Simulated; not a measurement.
Input:

```yaml
crystal:
  periodic: [false, false, false]
  atoms:
    - { symbol: B, position_ang: [0.0, 0.0, 0.0] }
    - { symbol: F, position_ang: [0.0, 0.0, 1.67] }
    - { symbol: H, position_ang: [1.0305, 0.0, -0.595] }
    - { symbol: O, position_ang: [-1.2211, 0.0, -0.705] }
    - { symbol: H, position_ang: [-1.7308, -0.8467, -0.4965] }
    - { symbol: P, position_ang: [-0.2764, 2.079, 0.6969] }
    - { symbol: H, position_ang: [-1.5961, 2.5082, 0.396] }
    - { symbol: H, position_ang: [-0.0678, 2.1402, 2.1001] }
    - { symbol: H, position_ang: [-0.1407, 1.058, 1.6663] }
basis:
  gaussian: { orbitals: def2-SVP }
hamiltonian:
  xc: hf
relax:
  f_tol: 0.15
  max_steps: 25
  restrain:
    - { distance: [0, 5], at: 1.91, k: 30.0 }
    - { distance: [8, 1], at: 0.92, k: 30.0 }
    - { distance: [0, 1], at: 2.52, k: 30.0 }
    - { distance: [8, 5], at: 2.62, k: 30.0 }
```

Command:

```bash
$ dft run input.yaml --threads 1 --pin off --max-ram 2048MiB --backend cpu --events-out ev --progress --plain --runs-dir out
```

Hardware: 1 thread of Arm Neoverse V2 (shared host).

Task: Roughly how long does this run take, and how much memory?

Result: 20 s, with a peak of 0.15 GiB, for 13 ionic steps.
